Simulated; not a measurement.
Cu(NH3)(SMe) (CH6CuNS), relaxed as a singlet with RKS PBE0-D4/def2-SVP, starting from the GFN2-xTB geometry. Force threshold 0.02 eV/Å.

Start:

```csv
atom,x (Å),y (Å),z (Å)
Cu1,0.7195,0.3641,0.3040
N2,2.4408,-0.0025,-0.4819
H3,2.4535,0.3095,-1.4496
H4,2.6362,-0.9993,-0.4420
H5,3.1470,0.5034,0.0467
S6,-1.1499,0.8547,1.2650
C7,-2.3757,-0.1202,0.3201
H8,-2.3660,0.1810,-0.7245
H9,-3.3496,0.0902,0.7534
H10,-2.1559,-1.1811,0.4087
```

```json
{"step": "1", "energy (eV)": "-58077.4959", "largest force component (eV/Å)": "0.675", "SCF passes": "28"}
{"step": "2", "energy (eV)": "-58077.5329", "largest force component (eV/Å)": "0.323", "SCF passes": "33"}
{"step": "3", "energy (eV)": "-58077.5428", "largest force component (eV/Å)": "0.060", "SCF passes": "33"}
{"step": "4", "energy (eV)": "-58077.5430", "largest force component (eV/Å)": "0.022", "SCF passes": "26"}
{"step": "5", "energy (eV)": "-58077.5431", "largest force component (eV/Å)": "0.006", "SCF passes": "26"}
```

Force components are those of the run's own axes.

End:

| atom | x (Å) | y (Å) | z (Å) |
| --- | --- | --- | --- |
| Cu1 | 0.692 | 0.390 | 0.338 |
| N2 | 2.435 | 0.002 | -0.474 |
| H3 | 2.483 | 0.294 | -1.452 |
| H4 | 2.662 | -0.993 | -0.452 |
| H5 | 3.189 | 0.487 | 0.015 |
| S6 | -1.161 | 0.873 | 1.286 |
| C7 | -2.366 | -0.111 | 0.329 |
| H8 | -2.395 | 0.176 | -0.734 |
| H9 | -3.366 | 0.076 | 0.750 |
| H10 | -2.174 | -1.193 | 0.394 |

By distances, no bond broke or formed. The bond that changes most is Cu1–N2, from 1.93 to 1.96 Å (atoms count from 1).

No frequencies were taken in this run, so the end may be a saddle point.

It took 12 s on 4 threads of Intel Xeon Platinum 8259CL on a shared host.
